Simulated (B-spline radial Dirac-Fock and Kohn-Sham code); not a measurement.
# Auger decay of the 4d5/2 hole in Md

System: atomic mendelevium in the configuration [Rn] 5f13 7s2.

Model: one-electron (LDA, Dirac) transition rates at Dirac-Fock energies. Program: a radial atomic solver. Kinetic energies are configuration averages from the vacuum level; the two-hole energies are estimated from single-hole states.

```tsv
transition	kinetic energy (eV)	width (meV)	share (%)
N5-N7O2	–	1010	14.4
N5-N7O3	–	849	12.1
N5-N6O5	–	760	10.9
N5-N7O4	–	862	12.3
N5-N7O5	–	1480	21.2
N5-N7P1	–	175	2.5
N5-N7P2	–	152	2.2
N5-N7O7	–	131	1.9
N5-O4O5	712.7	121	1.7
N5-O5O5	728.4	134	1.9
```

A dash stands for an energy that rests on an unreliable hole state.

Coster-Kronig rates are the weakest part of this model and often come out 1.5 to 2.5 times too large. The listed channels hold 81 % of the non-radiative rate. Summed by principal shells, of 6.99 eV in all: NNO 77.7 %, NOO 14.3 %, NNP 6.8 %, NOP 0.9 %, NNQ 0.3 %.

Values without a named source are computed, but for edge energies of neutral atoms, which are taken from tables.
